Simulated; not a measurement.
The same path of C$_{2}$H$_{6}$SSi (10 atoms, charge 0, multiplicity 1) was run twice with different band settings. Lost on the way: C2–H8. Made: S4–H8.

Level of theory: RKS PBE0/def2-SVP.

Relaxed end points:

```xyz
10
Properties=species:S:1:pos:R:3
Si -0.952 1.032 0.287
C 0.000 -0.333 -0.592
C 1.239 -0.895 0.005
S -0.187 -1.991 0.148
H -0.538 2.377 -0.225
H -0.653 0.942 1.746
H -2.417 0.864 0.053
H -0.043 -0.341 -1.689
H 2.028 -1.231 -0.677
H 1.608 -0.474 0.947
```

```xyz
10
Properties=species:S:1:pos:R:3
Si -0.967 1.218 0.441
C 0.102 0.083 -0.536
C 1.293 -0.633 -0.124
S -0.207 -1.683 -0.334
H -0.464 2.615 0.248
H -1.035 1.006 1.937
H -2.369 1.117 -0.072
H -0.013 -2.190 -1.598
H 2.061 -0.907 -0.871
H 1.682 -0.678 0.912
```

Common settings: movable images 5; spring 5.0 eV/Å²; start path through a guess of the saddle point; force threshold 0.05 eV/Å; iteration limit 60; end points relaxed.

| run | climbing image | optimiser |
| --- | --- | --- |
| 1 | yes | quadratic models (default) |
| 2 | from the first iteration | fire |

Question: What does each run give, and how far can it be trusted?

Answer: Run 1: converged after 10 iterations, highest image 3.165 eV above the first end. Neighbouring images differ by up to 1.7 eV, so the band resolves the path poorly. A vibrational analysis at the climbing image gives one clearly imaginary mode, 743i cm⁻¹: a first-order saddle point.
Run 2: converged after 38 iterations, highest image 3.166 eV above the first end. Neighbouring images differ by up to 1.7 eV, so the band resolves the path poorly. Another band between the same ends (5 images) ends at a top of the same energy, where a vibrational analysis finds 1 clearly imaginary mode.
The orbitals stay closed-shell, which can raise the energy where a bond breaks towards radicals; this wasn't checked here.

Wall times: PBE0/def2-SVP relaxation (2 runs, 10 atoms), 17 to 26 s each; PBE0/def2-SVP vibrational analysis, 71 s; PBE0/def2-SVP path search (2 runs, 10 atoms), 1.7 to 5.1 min each. They ran on 2 threads of Intel Xeon Platinum 8375C (Ice Lake). Launch command: `dft run input.yaml --threads 2 --pin off --max-ram 3072MiB --backend cpu --events-out ev --progress --plain --runs-dir out`. The times give a sense of scale, and aren't a controlled comparison. The hosts were shared with other jobs. The program was a development build.
